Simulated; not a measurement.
All-electron atom: Os XLII in [Ar] 3d10 4s2 4p5.

Method: scalar-relativistic Kohn-Sham, r2SCAN, spin-polarised, spherical densities, finite nucleus; open shells are filled with parallel spins first (spin-orbit coupling, left out, can overturn this in heavy ions); meta-GGA in the generalised Kohn-Sham scheme; Fermi nuclear charge, rms radius 5.4126 fm; computed with a radial shooting solver on a logarithmic mesh with Libxc functionals.

Energy parts (eV):
| part | energy |
|---|---|
| total | -440290.53 |
| kinetic | 490972.62 |
| electron-nucleus | -1018091.47 |
| Hartree | 94000.20 |
| exchange-correlation | -7171.88 |

Orbitals (lengths in bohr, moments of r in powers of bohr; r(max) is where P^2 peaks):
\begin{tabular}{lrrrrrr}
orbital & occ. & eigenvalue (eV) & <r^2> & r(max) & <r> & <r^4> \\ \hline
1s up & 1 & -75859.58 & 0.0004337 & 0.01103 & 0.01774 & 5.130e-07 \\
1s down & 1 & -75857.98 & 0.0004337 & 0.01103 & 0.01774 & 5.130e-07 \\
2s up & 1 & -14814.67 & 0.006628 & 0.06335 & 0.07482 & 0.00007593 \\
2s down & 1 & -14814.32 & 0.006627 & 0.06335 & 0.07482 & 0.00007592 \\
2p up & 3 & -13148.34 & 0.005519 & 0.05217 & 0.06720 & 0.00006032 \\
2p down & 3 & -13147.33 & 0.005519 & 0.05217 & 0.06721 & 0.00006033 \\
3s up & 1 & -4853.231 & 0.04176 & 0.1775 & 0.1912 & 0.002604 \\
3s down & 1 & -4852.369 & 0.04175 & 0.1775 & 0.1912 & 0.002601 \\
3p up & 3 & -4359.433 & 0.04230 & 0.1758 & 0.1912 & 0.002772 \\
3p down & 3 & -4358.295 & 0.04229 & 0.1758 & 0.1912 & 0.002769 \\
3d up & 5 & -3821.610 & 0.03469 & 0.1429 & 0.1725 & 0.002071 \\
3d down & 5 & -3820.427 & 0.03468 & 0.1430 & 0.1725 & 0.002068 \\
4s up & 1 & -2250.834 & 0.1681 & 0.3801 & 0.3869 & 0.03906 \\
4s down & 1 & -2245.423 & 0.1682 & 0.3801 & 0.3870 & 0.03913 \\
4p up & 3 & -2065.871 & 0.1789 & 0.3914 & 0.3979 & 0.04482 \\
4p down & 2 & -2060.557 & 0.1790 & 0.3913 & 0.3980 & 0.04490 \\
4d up & 0 & -1852.663 & 0.1782 & 0.3845 & 0.3950 & 0.04602 \\
4d down & 0 & -1847.672 & 0.1782 & 0.3843 & 0.3950 & 0.04608 \\
5s up & 0 & -1276.365 & 0.4834 & 0.6755 & 0.6571 & 0.3138 \\
5s down & 0 & -1273.204 & 0.4857 & 0.6775 & 0.6587 & 0.3168 \\
\end{tabular}

The highest occupied level is 4p down at -2060.6 eV. Spin moment in Bohr magnetons: 1. The density falls to 0.001 e/bohr^3 at r = 1.00 bohr.

Timing: the run behind this took 0.14 s of wall time on one thread (processor not recorded).
